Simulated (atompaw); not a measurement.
**Cutoff test, gold (Au), PAW (atompaw)**

gold (Au), PAW, made with atompaw 4.2.0.5 (PBE, scalar-relativistic). Core [Kr] 4d10 4f14, reference 5s2 5p6 5d10 6s1 6p0. Waves: 5s (bound); 6s (bound); 5p (bound); 6p (bound, empty); 5d (bound); 5d channel at -0.2 Ry. Local part: troulliermartins scheme with l = 3 at 0.5 Ry, radius 2.30 bohr. Core correction: smooth core density matched at 2.35 bohr. Augmentation charge: besselshape compensation charge, radius 2.40 bohr; PAW radius 2.55 bohr; waves and projectors: bloechl.

The pseudo-atom Hamiltonian at the reference potential is diagonalised in spherical Bessel functions j_l(qr) that vanish at 20 bohr, with q² up to the cutoff. All-electron valence levels (Ry): 5s -7.9650, 6s -0.4235, 5p -4.3939, 6p -0.0566, 5d -0.5055.

Task: How do the lowest levels (Ry) of each channel move with the cutoff, and are there ghosts?

Result:

| cutoff (Ry) | s #1 | s #2 | s #3 | p #1 | p #2 | p #3 | d #1 | f #1 | Σ f·Δε (mRy) |
| --- | --- | --- | --- | --- | --- | --- | --- | --- | --- |
| 8 | -7.3528 | -0.3035 | 0.0191 | -3.3864 | -0.0138 | 0.0737 | -0.0041 | 0.1145 | 12403.3 |
| 12 | -7.8098 | -0.3724 | 0.0137 | -3.9925 | -0.0296 | 0.0663 | -0.2283 | 0.1145 | 5542.1 |
| 18 | -7.9526 | -0.4145 | 0.0107 | -4.3136 | -0.0465 | 0.0606 | -0.4316 | 0.1145 | 1254.6 |
| 25 | -7.9640 | -0.4225 | 0.0101 | -4.3870 | -0.0548 | 0.0583 | -0.4903 | 0.1145 | 195.6 |
| 30 | -7.9643 | -0.4232 | 0.0100 | -4.3930 | -0.0562 | 0.0579 | -0.5024 | 0.1145 | 37.1 |
| 40 | -7.9647 | -0.4234 | 0.0100 | -4.3938 | -0.0565 | 0.0579 | -0.5054 | 0.1145 | 2.2 |
| 50 | -7.9649 | -0.4235 | 0.0100 | -4.3938 | -0.0565 | 0.0579 | -0.5054 | 0.1145 | 0.9 |
| 60 | -7.9650 | -0.4235 | 0.0100 | -4.3939 | -0.0565 | 0.0579 | -0.5055 | 0.1145 | 0.2 |
| 400 | -7.9650 | -0.4235 | 0.0100 | -4.3939 | -0.0565 | 0.0579 | -0.5055 | 0.1145 | 0.0 |

Result: no extra level below or beside the all-electron valence levels (s, p, d, f tested); 10 mRy is reached at 35 Ry and 1 mRy at 50 Ry.

Cost: the atompaw run behind this took 14 s of wall time on one thread (processor not recorded).
